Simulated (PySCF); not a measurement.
**Excitation energies in several basis sets**

Compound: C4H14GaN.
Structure used (PBE0-D3(BJ)/def2-SVP), in Å, numbered top down from 1:
```xyz
20
C4H14GaN angstrom
C      2.0905   -0.5021    0.3079
C      0.7738   -1.0740   -0.1718
N     -0.4055   -0.2061    0.0287
C     -1.5796   -0.8690   -0.5445
C     -0.6415    0.0881    1.4432
Ga    -0.1934    1.6654   -1.0308
H      2.8966   -1.2065    0.0562
H      2.3122    0.4589   -0.1774
H      2.1157   -0.3519    1.3969
H      0.5752   -2.0453    0.3237
H      0.8320   -1.2685   -1.2533
H     -2.4635   -0.2312   -0.4169
H     -1.7568   -1.8449   -0.0566
H     -1.4217   -1.0297   -1.6199
H      0.2055    0.6440    1.8624
H     -1.5377    0.7166    1.5349
H     -0.7930   -0.8417    2.0221
H      0.3549    1.0903   -2.4038
H      0.8177    2.4506   -0.0985
H     -1.7133    2.1136   -0.9691
```

TDDFT with PBE0 (PySCF), vertical singlets, core orbitals frozen in the response, spherical d and f functions. Geometry: PBE0-D3(BJ)/def2-SVP, one conformer, isolated molecule. The PBE0/6-31G* calculation is non-relativistic and has no spin–orbit coupling, an omission that weighs most on gallium.

```tsv
basis	functions	diffuse	S1 (eV)	S2 (eV)	S3 (eV)	S4 (eV)	S5 (eV)	LUMO (eV)	α (au)
6-31G*	130	no	6.83	6.91	7.88	8.31	8.37	0.86	77.7
def2-SVP	172	no	6.84	6.92	7.90	7.94	7.98	0.84	81.2
def2-SVPD	250	yes	6.61	6.69	6.89	6.97	7.41	0.25	93.1
aug-cc-pVDZ	277	yes	6.29	6.35	6.69	6.77	6.87	-0.31	94.9
def2-TZVP	287	no	6.72	6.79	7.47	7.54	7.62	0.54	90.3
```

Q: Compare the sets with the largest diffuse one.

A: States are compared by their number. Against the largest diffuse basis here (aug-cc-pVDZ, itself not a converged limit), sets without diffuse functions differ by up to 0.56 eV in S1 and 1.49 eV in S5; the smaller diffuse sets differ by up to 0.32 and 0.54 eV. State by state, the largest deviation of a set without diffuse functions is S1 0.56, S2 0.57, S3 1.21, S4 1.54, S5 1.49 eV. The same number needn't mean the same state in each row. Against aug-cc-pVDZ the polarisability deviates by -18% in 6-31G*, -14% in def2-SVP, -2% in def2-SVPD, -5% in def2-TZVP.

Wall times with 20 atoms in the input: TDDFT PBE0/6-31G*, 23 s; TDDFT PBE0/def2-SVP, 34 s; TDDFT PBE0/def2-TZVP, 97 s; TDDFT PBE0/aug-cc-pVDZ, 98 s; TDDFT PBE0/def2-SVPD, 8.1 min. They ran on one thread of Intel Xeon Platinum 8259CL (where recorded). This isn't a like-for-like benchmark. Some hosts were shared with other jobs, which can slow a run.
